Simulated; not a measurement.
`FC#CS` and `FC#[C][GeH2][SiH3]` differ in one atom or group.

PBE0-D4/def2-TZVP geometries, multiplicity 1. Each molecule was computed in one conformer, which needn't be the lowest.

Scalar relativity is left out up to krypton.

```json
{"property": "size of the dipole moment (PBE/def2-TZVPP) / D", "`FC#CS`": "0.83"}
{"property": "HOMO–LUMO gap (PBE/def2-TZVPP) / eV", "`FC#CS`": "4.61"}
{"property": "HOMO energy (PBE0/def2-TZVPP) / eV", "`FC#CS`": "-6.88"}
{"property": "LUMO energy (B3LYP/def2-TZVPP) / eV", "`FC#CS`": "-0.35"}
{"property": "HOMO energy (PBE/def2-TZVPP) / eV", "`FC#CS`": "-5.66"}
{"property": "LUMO energy (PBE0/def2-TZVPP) / eV", "`FC#CS`": "-0.08"}
```

Task: Give the same properties after the change, and the shifts. (Best estimate.)

Result: Computed: 
| property | `FC#[C][GeH2][SiH3]` | shift |
| --- | --- | --- |
| size of the dipole moment (PBE/def2-TZVPP) / D | 0.48 | -0.35 |
| HOMO–LUMO gap (PBE/def2-TZVPP) / eV | 5.82 | 1.21 |
| HOMO energy (PBE0/def2-TZVPP) / eV | -7.72 | -0.84 |
| LUMO energy (B3LYP/def2-TZVPP) / eV | -0.05 | 0.30 |
| HOMO energy (PBE/def2-TZVPP) / eV | -6.52 | -0.86 |
| LUMO energy (PBE0/def2-TZVPP) / eV | 0.16 | 0.24 |

With PBE0 the HOMO falls by 0.84 eV and the LUMO rises by 0.24 eV, so the gap widens by about 1.08 eV. PBE moves the HOMO by -0.86 eV and ωB97M-V by -0.81 eV. The zero-point energy changes by 84.0 kJ/mol with +15 modes. Dipoles are sizes alone; their direction can turn.

B3LYP here is the variant with VWN-RPA as its local correlation; programs differ in this.

Positive LUMOs are unbound, so they and the gaps depend on the basis.

Wall-clock times of runs on species here (5 to 10 atoms): PBE0-D4/def2-TZVPP single point (2 runs), 1.2 to 3.6 s each; wB97M-V/def2-TZVPP single point (2 runs), 4.4 to 14 s each; B97M-V/def2-TZVPP single point (2 runs), 3.7 to 21 s each; PBE0-D4/def2-TZVP relaxation (2 runs), 11 to 27 s each; PBE0-D4/def2-TZVP vibrational analysis (2 runs), 33 s to 9.3 min each. They ran on 2 to 4 threads of Arm Neoverse V1 or Arm Neoverse V2 (where recorded). Some hosts were shared with other jobs. The program was a development build.
